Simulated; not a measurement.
Reactions of `N[SiH](O)[SiH2]F`.

Program: an electronic-structure code. Geometries: PBE0-D4/def2-TZVP. ΔE: electronic, gas phase. CBS: MP2 limit from def2 TZ/QZ plus the TZ coupled-cluster correction, frozen cores. This one scheme is used for every species. Functionals use def2-TZVPP. Elements past krypton have def2 core potentials. For Y outer-core shells are correlated without core-valence functions, which leaves a few kJ/mol of doubt a bond. One conformer a species, not always the lowest. Close contacts that the SMILES don't draw, and that count in the energies: F···Al 2.07 Å in `C[CH]([AlH2])[SiH2]F`.

| reaction | PBE0-D4 (eV) | r2SCAN-D4 (eV) |
| --- | --- | --- |
| `N[SiH](O)[SiH2]F` + `C=NC(C)(F)F` → `C=N[SiH](N)O` + `CC(F)(F)[SiH2]F` | -0.45 | -0.53 |
| `N[SiH](O)[SiH2]F` + `NB(O)F` → `N[SiH](F)[SiH2]F` + `NB(O)O` | -0.25 | -0.25 |
| `N[SiH](O)[SiH2]F` + `CB(C)[SiH3]` → `C[SiH2][SiH](N)O` + `CB(F)[SiH3]` | -0.21 | -0.18 |
| `N[SiH](O)[SiH2]F` + `[CH3][Y]([F])[F]` → `O[SiH](F)[SiH2]F` + `[CH3][Y]([NH2])[F]` | 0.54 | 0.52 |
| `N[SiH](O)[SiH2]F` + `[SiH3]NC=S` → `F[SiH2]N[SiH3]` + `N[SiH](O)C=S` | -0.56 | -0.62 |
| `N[SiH](O)[SiH2]F` + `CO[SiH2]Cl` → `N[SiH2][SiH2]F` + `CO[SiH](O)Cl` | -0.12 | -0.12 |
| `N[SiH](O)[SiH2]F` + `C[SiH2]N(C)[SiH3]` → `CN([SiH3])[SiH2]F` + `C[SiH2][SiH](N)O` | -0.31 | -0.31 |
| `N[SiH](O)[SiH2]F` + `C[CH]([AlH2])CCl` → `C[CH]([AlH2])[SiH2]F` + `N[SiH](O)CCl` | -0.85 | -0.94 |
| `N[SiH](O)[SiH2]F` + `CNC` → `CN[SiH2]F` + `C[SiH](N)O` | -1.60 | -1.71 |
| `N[SiH](O)[SiH2]F` + `COBO` → `CO[SiH2]F` + `N[SiH](O)BO` | 0.55 | 0.52 |

Question: Give the CCSD(T)/CBS values in the same order. (Best estimate.)

Answer: Computed: -0.60, -0.28, -0.15, 0.47, -0.90, -0.11, -0.32, -0.93, -1.76, 0.42 eV.

Largest T1 diagnostic: 0.017, for `[SiH3]NC=S`.

Wall times of runs on species here (7 to 16 atoms): PBE0-D4/def2-TZVPP single point (30 runs), 1.4 to 5.5 s each on 2 to 4 threads, plus one NVIDIA H100 GPU for one of the runs; PBE0-D4/def2-TZVP vibrational analysis (19 runs), 35 s to 3.2 min each on 2 to 4 threads, plus one NVIDIA H100 GPU for 2 of the runs. They ran on various AMD EPYC, Arm Neoverse and Intel Xeon processors (where recorded). Some hosts and some GPUs were shared, and the program was a development build.
